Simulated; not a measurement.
Values are calculated unless marked as measured or tabulated.
Mo3+, configuration [Kr] 4d1 5d2 (not the ground configuration).

Level of theory: non-relativistic Kohn-Sham, PBE, spin-unpolarised, spherical densities, point nucleus; relativity is left out, which matters for an element this heavy (a radial shooting solver on a logarithmic mesh with Libxc functionals).

Energy parts (hartree):
part                       energy
total                 -3973.37141
kinetic                3971.59470
electron-nucleus      -9393.59003
Hartree                1568.16744
exchange-correlation   -119.54352

Orbitals (lengths in bohr, moments of r in powers of bohr; <r^-3> diverges for s and p1/2; r(max) is where P^2 peaks; r(90%) holds 90 % of the orbital's charge):
| orbital | occ. | eigenvalue (hartree) | <r^-3> | <r^2> | r(90%) | r(max) |
|---|---|---|---|---|---|---|
| 1s | 2 | -712.0208 | - | 0.001764 | 0.0646 | 0.02401 |
| 2s | 2 | -100.4643 | - | 0.02961 | 0.244 | 0.1342 |
| 2p | 6 | -92.67880 | 2304 | 0.02255 | 0.221 | 0.1056 |
| 3s | 2 | -18.54785 | - | 0.2221 | 0.650 | 0.3945 |
| 3p | 6 | -15.55632 | 379.1 | 0.2204 | 0.657 | 0.3819 |
| 3d | 10 | -10.07955 | 56.14 | 0.2057 | 0.661 | 0.3224 |
| 4s | 2 | -3.95057 | - | 1.374 | 1.59 | 1.004 |
| 4p | 6 | -3.06811 | 59.68 | 1.602 | 1.74 | 1.062 |
| 4d | 1 | -1.67009 | 6.077 | 2.475 | 2.21 | 1.241 |
| 5d | 2 | -0.63101 | 1.100 | 15.56 | 5.30 | 3.519 |

The highest occupied level is 5d at -17.171 eV. Summed over all electrons, <r^2> = 49.98 bohr^2, which gives a Langevin (diamagnetic) susceptibility term of -39.6 x 10^-6 cm^3/mol. The electron density at the nucleus is 5.168e+04 e/bohr^3.

The calculation behind this took 0.09 s of wall time on one thread of AMD EPYC 7R43. The host was shared with other jobs, which can slow a run.
